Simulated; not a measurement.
Reactions of F2GeH2O2 (`[OH][Ge]([OH])([F])[F]`).

Computed with an electronic-structure code on PBE0-D4/def2-TZVP structures; ΔE is electronic, products minus reactants. CCSD(T)/CBS adds triple-zeta CCSD(T) − MP2 to the extrapolated MP2 energy (def2 sets, frozen cores). This one scheme is used for every species, atoms too. DFT in def2-TZVPP. No spin–orbit coupling; open shells (•) take unrestricted orbitals. Spin–orbit coupling would lower the free atoms: a little for F, O; clearly for Ge. For Ge outer-core shells are correlated without core-valence functions, so the limit isn't a true one: a few kJ/mol of doubt a bond, and 10 to 20 or more in all where bonds break to atoms. Scalar relativity is left out up to krypton. One conformer a species, not always the lowest.

```tsv
reaction	HF/CBS(def2) (kcal/mol)	CCSD/CBS(def2) (kcal/mol)	r2SCAN-D4 (kcal/mol)	CCSD(T)/CBS(def2) (kcal/mol)
`[OH][Ge]([OH])([F])[F]` → 2 F• + Ge• + 2 H• + 2 O•	424.9	626.7	635.4	640.1
`[OH][Ge]([OH])([F])[F]` + CH₄ → `[CH3][Ge]([OH])([F])[F]` + H₂O	11.4	6.3	8.6	6.2
`[OH][Ge]([OH])([F])[F]` + `[CH3][Al]([OH])[SiH2]O` → `[CH3][Ge]([OH])([F])[F]` + `O[SiH2][Al]([OH])[OH]`	-27.8	-29.6	-27.9	-29.3
`[OH][Ge]([OH])([F])[F]` + H₂ → `[OH][GeH]([OH])[F]` + H–F	11.4	8.8	12.4	9.3
`[OH][Ge]([OH])([F])[F]` → `[OH][Ge]([F])[F]`• + `[OH]`•	81.1	112.6	105.4	114.7
`[OH][Ge]([OH])([F])[F]` → F₂ + `[OH][Ge][OH]`	190.2	176.1	172.4	173.6
`[OH][Ge]([OH])([F])[F]` + HCl → `[OH][Ge]([OH])([F])[Cl]` + H–F	1.8	-1.5	-0.7	-1.9
`[OH][Ge]([OH])([F])[F]` → `OF` + `[OH][Ge][F]`	146.0	136.7	133.6	135.0
`[OH][Ge]([OH])([F])[F]` → F• + `[OH][Ge]([OH])[F]`•	98.5	133.3	127.8	135.2
`[OH][Ge]([OH])([F])[F]` + H₂ → `[OH][GeH]([F])[F]` + H₂O	2.6	2.6	5.1	3.4
```

Largest T1 diagnostic: 0.015, for `[OH][Ge]([OH])[F]`•.

Wall times of runs on species here (2 to 12 atoms): PBE0-D4/def2-TZVPP single point (19 runs), 0.05 to 5.5 s each on 2 to 4 threads; PBE0-D4/def2-TZVP relaxation (19 runs), 0.15 to 79 s each on 2 to 4 threads, plus one NVIDIA H100 GPU for one of the runs. They ran on various AMD EPYC, Arm Neoverse and Intel Xeon processors (where recorded). Some hosts and some GPUs were shared with other jobs. The program was a development build.
